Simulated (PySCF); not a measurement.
Bonds: Cu1-O2, Cu1-O14, Cu1-S16, O2-C3, C3-C4, C3-C8, C4-F5, C4-F6, C4-F7, C8-C9, C9-C10, C9-O14, C10-F11, C10-F12, C10-F13, S16-C17, S16-C18. C8 carries H15; C17 carries H19, H20, H21; C18 carries H22, H23, H24.

- coordinates at the PBE0-D3(BJ)/def2-SVP level
- B3LYP/pcSseg-1 (pcSseg-2 on Cu) with gauge-including orbitals
- run in PySCF 2.14
- non-relativistic Hamiltonian, gas phase, one averaged value for each set of equivalent atoms, a single conformation

Shifts are taken against calculated references (same method and geometry level): ¹³C (σ = 179.24 ppm), ¹H (σ = 31.38 ppm) against TMS; H2O for ¹⁷O (σ = 334.04 ppm); ¹⁹F (σ = 171.94 ppm) against CFCl3; ³³S (σ = 485.41 ppm) against CS2.

```tsv
atoms	nucleus	count	δ (ppm)
C4/C10	¹³C	2	?
C8	¹³C	1	?
C3/C9	¹³C	2	185.1
C17/C18	¹³C	2	27.0
H19/H20/H21/H22/H23/H24	¹H	6	2.40
O2/O14	¹⁷O	2	362.2
S16	³³S	1	-85
F5/F6/F7/F11/F12/F13	¹⁹F	6	?
H15	¹H	1	6.29
```

**Question.** Complete the table.

**Answer.** 
- C4/C10: 124.8 ppm, carbon bonded to C, 3 F
- C8: 92.8 ppm, carbon bonded to 2 C, H
- F5/F6/F7/F11/F12/F13: -93.1 ppm, fluorine bonded to C

Shifts are as computed, not scaled to solution data. Of 1313 compounds with measured shifts, 239 miss one by over three times the rms of a fit or turn the order of signals round; such compounds aren't used in these exercises. The averaged O atoms aren't alike in the static structure (σ from -43 to -13 ppm); the average presumes fast exchange among these sites. Unscaled 19F shifts against computed CFCl3 carry errors that often reach 10 to 50 ppm. Unscaled 17O shifts of doubly bonded oxygen tend to come out too high, by tens of ppm or more. Experimental scales use liquid or dissolved standards, which lie at an offset from isolated H2O (liquid H2O: subtract about 36 ppm).

Cost: the B3LYP/pcSseg-1 Cu:pcSseg-2 NMR shielding run behind this (24 atoms in its input) took 1.8 min of wall time on 2 threads of Intel Xeon 6975P-C, with a peak memory of 3.2 GiB. The host was shared, so the time is rough.
